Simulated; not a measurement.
Consider the ligand exchange at a B–C bond: `B[CH2][SnH2][Cl]` + `CC=N` → `BN=CC` + `[CH3][SnH2][Cl]`.

Program: an electronic-structure code. Geometries: PBE0-D4/def2-TZVP. ΔE: electronic, gas phase. CBS: MP2 limit from def2 TZ/QZ plus the TZ coupled-cluster correction, frozen cores. Functionals use def2-TZVPP. B3LYP here is the variant with VWN-RPA as its local correlation; programs differ in this. def2 core potentials past Kr. For Sn outer-core shells are correlated without core-valence functions, which leaves a few kJ/mol of doubt a bond. One conformer a species, not always the lowest.

Is it downhill or uphill in electronic energy at CCSD(T)/CBS, and by how much? (Estimate.)

The calculation gave: Downhill: ΔE = -88.6 kJ/mol.

What do these levels give: r2SCAN-D4, B3LYP-D4, ωB97X-V, r2SCAN, PBE0, HF/def2-TZVPP, MP2/def2-TZVPP, CCSD/def2-TZVPP, HF/def2-QZVPP, SCS-MP2/def2-QZVPP, HF/CBS(def2), CCSD/CBS(def2)? (Estimate.)

The program gave: r2SCAN-D4 -104.0, B3LYP-D4 -105.8, ωB97X-V -94.3, r2SCAN -104.4, PBE0 -101.6, HF/def2-TZVPP -90.8, MP2/def2-TZVPP -89.1, CCSD/def2-TZVPP -88.9, HF/def2-QZVPP -90.8, SCS-MP2/def2-QZVPP -89.0, HF/CBS(def2) -90.8, CCSD/CBS(def2) -88.4 kJ/mol.

Largest T1 diagnostic among the species: 0.015.

From PBE to PBE0 (25 % exact exchange), in def2-TZVPP and without D4, ΔE moves by +7.3 kJ/mol. The D4 term adds +3.6 kJ/mol with B3LYP and +1.9 kJ/mol with PBE0; it sums over pairs of atoms, weighted by their polarisabilities, and B3LYP, whose exchange is more repulsive, gets the larger term.

Wall times of runs on species here (8 to 10 atoms): PBE0-D4/def2-TZVPP single point (4 runs), 1.1 to 3.1 s each on 2 to 4 threads; r2SCAN-D4/def2-TZVPP single point (4 runs), 1.8 to 5.5 s each on 2 to 4 threads; PBE0-D4/def2-TZVP relaxation (4 runs), 13 to 45 s each on 2 to 4 threads; PBE0-D4/def2-TZVP vibrational analysis (3 runs), 29 s to 1.7 min each on 2 threads. They ran on Arm Neoverse V1 or Arm Neoverse V2 (where recorded). Some hosts were shared, and the program was a development build.
